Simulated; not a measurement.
The numbers below are computed, except where a source is named.
Coherent X-ray form factor from a spherical all-electron density. Code: a radial shooting solver on a logarithmic mesh with Libxc functionals. Model: non-relativistic Kohn-Sham, PBE, spin-polarised, spherical densities, point nucleus.

| sin(theta)/lambda (1/angstrom) | f0 (electrons) |
|---|---|
| 0.05 | 77.786 |
| 0.1 | 77.152 |
| 0.15 | 76.117 |
| 0.2 | 74.711 |
| 0.25 | 72.977 |
| 0.3 | 70.962 |
| 0.4 | 66.311 |
| 0.5 | 61.204 |
| 0.6 | 56.050 |
| 0.8 | 46.740 |
| 1 | 39.507 |
| 1.25 | 32.940 |
| 1.5 | 27.887 |
| 2 | 20.025 |

The species is in the configuration that NIST lists as its ground one. Which atom or ion scatters so?

Answer. The lawrencium ion Lr25+, [Xe] 4f14 5d10. Extrapolating in s^2 from the first two rows gives f0(0) = 78.0, near the electron count 78; among species with that count, the fall with angle is slower the higher Z, and the table is that of Z = 103; from so few rows the species is fixed only to a neighbour or two.

Run time: the calculation behind this took 0.2 s of wall time on one thread (processor not recorded).
